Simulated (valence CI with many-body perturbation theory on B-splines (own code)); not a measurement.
## Energy levels of Lr70+

Computed by configuration interaction combined with many-body perturbation theory (CI+MBPT): five valence electrons over a frozen Dirac-Fock core [Ar] 3d10, a basis of 9 s, 9 p, 8 d, 6 f, 3 g, 1 h functions for each j, with the one-electron correlation potential Σ1 (screened to all orders), the two-electron term Σ2, the three-electron term Σ3, Breit, model QED; selected single and double excitations, second order for the rest, scaled by the run's own slope (own B-spline code, finite nucleus).

The last digits are not significant, and no measured levels were compared; by estimate large intervals hold to a few tenths of a per cent, small ones and those within an open d or f shell to about a per cent. Among the levels kept, up to 690 cm⁻¹ of a level comes from second order outside the variational space, and about a tenth of that is noise between levels of different J, which matters for small intervals.

Levels 1 to 33 of 33, with energies above the lowest level, (4s^2 4p1/2^2 4p3/2) J=3/2. "Leading %" is the weight of the configuration and term that name the level; weights of strongly mixed levels are sums over their largest components and can fall short, so below about 35 % the name and the second component can differ from the true leading terms, or belong to a minority configuration. In the jj column 3d3/2^4 stands for four electrons in 3d with j = 3/2.

```csv
No.,Configuration,Term,J,E (Ry),Leading %,Second component,g,Leading jj
1,4s2 4p3,2P°,3/2,0.000,49,27 % 4s2 4p3 2D°,1.330,4s^2 4p1/2^2 4p3/2 (100 %)
2,4s2 4p2 4d,2D,3/2,19.302,43,32 % 4s2 4p2 4d 4F,0.783,4s^2 4p1/2^2 4d3/2 (100 %)
3,4s2 4p2 4d,2D,5/2,28.449,36,19 % 4s2 4p2 4d 4D,1.192,4s^2 4p1/2^2 4d5/2 (100 %)
4,4s2 4p3,4S°,3/2,41.979,55,44 % 4s2 4p3 2D°,1.457,4s^2 4p1/2 4p3/2^2 (100 %)
5,4s2 4p3,2D°,5/2,42.563,99,,1.187,4s^2 4p1/2 4p3/2^2 (99 %)
6,4s2 4p3,2P°,1/2,43.396,99,,0.648,4s^2 4p1/2 4p3/2^2 (99 %)
7,4s2 4p2 4f,2F°,5/2,49.300,41,29 % 4s2 4p2 4f 4G°,0.845,4s^2 4p1/2^2 4f5/2 (99 %)
8,4s2 4p2 4f,2F°,7/2,52.159,37,17 % 4s2 4p2 4f 4F°,1.134,4s^2 4p1/2^2 4f7/2 (100 %)
9,4s 4p4,4P,5/2,55.564,67,30 % 4s 4p4 2D,1.458,4s 4p1/2^2 4p3/2^2 (97 %)
10,4s 4p4,2S,1/2,57.372,62,23 % 4s 4p4 4P,2.013,4s 4p1/2^2 4p3/2^2 (94 %)
11,4s 4p4,2P,3/2,57.500,47,31 % 4s 4p4 2D,1.177,4s 4p1/2^2 4p3/2^2 (89 %)
12,4s2 4p2 4d,4F,5/2,61.128,46,44 % 4s2 4p2 4d 2F,0.959,4s^2 4p1/2 4p3/2 4d3/2 (99 %)
13,4s2 4p2 4d,4F,3/2,61.247,40,26 % 4s2 4p2 4d 4D,0.889,4s^2 4p1/2 4p3/2 4d3/2 (98 %)
14,4s2 4p2 4d,4D,1/2,61.248,80,13 % 4s2 4p2 4d 2P,0.191,4s^2 4p1/2 4p3/2 4d3/2 (99 %)
15,4s2 4p2 4d,2G,7/2,61.779,56,25 % 4s2 4p2 4d 2F,1.010,4s^2 4p1/2 4p3/2 4d3/2 (99 %)
16,4s2 4p2 4d,2D,5/2,63.535,38,24 % 4s2 4p2 4d 2F,1.140,4s^2 4p1/2 4p3/2 4d3/2 (98 %)
17,4s2 4p2 4d,2D,3/2,63.831,35,26 % 4s2 4p2 4d 2P,1.186,4s^2 4p1/2 4p3/2 4d3/2 (91 %)
18,4s2 4p2 4d,2P,1/2,63.910,39,32 % 4s2 4p2 4d 4P,1.674,4s^2 4p1/2 4p3/2 4d3/2 (95 %)
19,4s2 4p2 4d,4D,7/2,69.353,48,36 % 4s2 4p2 4d 4F,1.304,4s^2 4p1/2 4p3/2 4d5/2 (100 %)
20,4s2 4p2 4d,2G,9/2,70.051,65,35 % 4s2 4p2 4d 4F,1.177,4s^2 4p1/2 4p3/2 4d5/2 (100 %)
21,4s2 4p2 4d,2P,3/2,70.203,48,23 % 4s2 4p2 4d 4P,1.322,4s^2 4p1/2 4p3/2 4d5/2 (99 %)
22,4s2 4p2 4d,2F,5/2,70.430,39,26 % 4s2 4p2 4d 2D,1.105,4s^2 4p1/2 4p3/2 4d5/2 (99 %)
23,4s2 4p2 4d,4P,5/2,71.490,41,37 % 4s2 4p2 4d 2D,1.293,4s^2 4p1/2 4p3/2 4d5/2 (98 %)
24,4s2 4p2 4d,2F,7/2,71.703,67,17 % 4s2 4p2 4d 4F,1.134,4s^2 4p1/2 4p3/2 4d5/2 (99 %)
25,4s2 4p2 4d,2D,3/2,72.007,60,22 % 4s2 4p2 4d 2P,0.936,4s^2 4p1/2 4p3/2 4d5/2 (99 %)
26,4s2 4p2 4d,2P,1/2,72.150,55,38 % 4s2 4p2 4d 2S,1.216,4s^2 4p1/2 4p3/2 4d5/2 (98 %)
27,4s 4p3 4d,4D°,5/2,74.633,29,16 % 4s 4p3 4d 6D°,1.240,4s 4p1/2^2 4p3/2 4d3/2 (98 %)
28,4s 4p3 4d,4D°,3/2,74.696,29,20 % 4s 4p3 4d 6D°,1.245,4s 4p1/2^2 4p3/2 4d3/2 (98 %)
29,4s 4p3 4d,4P°,1/2,74.743,48,25 % 4s 4p3 4d 6D°,2.288,4s 4p1/2^2 4p3/2 4d3/2 (99 %)
30,4s 4p3 4d,2F°,7/2,75.284,26,22 % 4s 4p3 4d 4F°,1.217,4s 4p1/2^2 4p3/2 4d3/2 (97 %)
31,4s 4p3 4d,2D°,3/2,76.366,34,14 % 4s 4p3 4d 4D°,1.004,4s 4p1/2^2 4p3/2 4d3/2 (92 %)
32,4s 4p3 4d,2F°,5/2,76.917,35,21 % 4s 4p3 4d 4G°,0.924,4s 4p1/2^2 4p3/2 4d3/2 (95 %)
33,4s 4p3 4d,4D°,1/2,77.002,45,30 % 4s 4p3 4d 2P°,0.541,4s 4p1/2^2 4p3/2 4d3/2 (95 %)
```

The ionisation energy to 4s2 4p2 3P_0 of the next ion comes out as 5252.1 eV (NIST: 5250 ± 60 eV (theoretical)). All 33 levels together are meant to be complete up to 79.420 Ry.

Run time: the calculation behind this needed 70 s of wall time on one thread of Arm Neoverse V1. The host was shared, so the time is rough.
